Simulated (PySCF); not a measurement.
Input for PySCF:
```python
from pyscf import gto, scf

mol = gto.M(
    atom='''
N     0.000000    0.000000    0.000000
''',
    basis='sto-3g',
    charge=1,
    spin=2,
    verbose=4,
)

mf = scf.UHF(mol)
mf.kernel()
```

### Question
What does this run give for the number of basis functions, <S^2>?

### Answer

The number of basis functions is 5 and the <S^2> comes out as 2.000.

These values belong to the state on which the SCF converged, which isn't shown to be the lowest.
